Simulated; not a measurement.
Species: neutral strontium. Configuration: [Kr] 4d2 (not the ground configuration).

Method: Dirac Kohn-Sham, PBE, spin-unpolarised, spherical densities, finite nucleus; open shells fill j = l - 1/2 first; Fermi nuclear charge, rms radius 4.224 fm; computed with a radial shooting solver on a logarithmic mesh with Libxc functionals.

Energy parts (Ry):
| part | energy |
|---|---|
| total | -6359.18777 |
| kinetic | 6550.34395 |
| electron-nucleus | -15349.13340 |
| Hartree | 2649.88242 |
| exchange-correlation | -210.28075 |

Orbitals (lengths in bohr, moments of r in powers of bohr):
orbital,occ.,eigenvalue (Ry),<r>
1s1/2,2,-1170.792,0.03916
2s1/2,2,-158.4162,0.1722
2p1/2,2,-144.1585,0.1475
2p3/2,4,-139.1304,0.1517
3s1/2,2,-24.41750,0.4919
3p1/2,2,-19.23912,0.4913
3p3/2,4,-18.46829,0.5017
3d3/2,4,-9.38050,0.4961
3d5/2,6,-9.24597,0.4998
4s1/2,2,-2.90174,1.363
4p1/2,2,-1.64150,1.559
4p3/2,4,-1.55797,1.595
5s1/2,0,-0.24003,4.578
5p1/2,0,-0.09829,6.487
5p3/2,0,-0.09489,6.615
4d3/2,2,-0.06472,4.457
4d5/2,0,-0.06242,4.553

The highest occupied level is 4d3/2 at -0.881 eV. The configuration is held as typed, so some empty levels lie below it. The electron density at the nucleus is 6.097e+04 e/bohr^3. The density falls to 0.001 e/bohr^3 at r = 4.64 bohr. Summed over all electrons, <r^2> = 81.30 bohr^2, which gives a Langevin (diamagnetic) susceptibility term of -64.4 x 10^-6 cm^3/mol.

Time and hardware: the calculation behind this took 0.19 s of wall time on one thread (processor not recorded).
